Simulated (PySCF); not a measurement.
Z-matrix (Å, degrees):
```
C
B 1 1.3741
H 1 1.0861 2 122.51
H 1 1.0861 3 114.98 2 -180.00
H 2 1.1753 3 154.92 1 -180.00
```
Charge 0, multiplicity 1.

Task: What LUMO, total energy, HOMO–LUMO gap, dipole moment and HOMO does PBE0-D3(BJ)/def2-TZVP (PySCF) give?

Result: 
| Item | Value |
|---|---|
| LUMO | -1.45 eV |
| total energy | -64.6139 Ha |
| HOMO–LUMO gap | 5.29 eV |
| dipole moment | 0.58 D |
| HOMO | -6.74 eV |
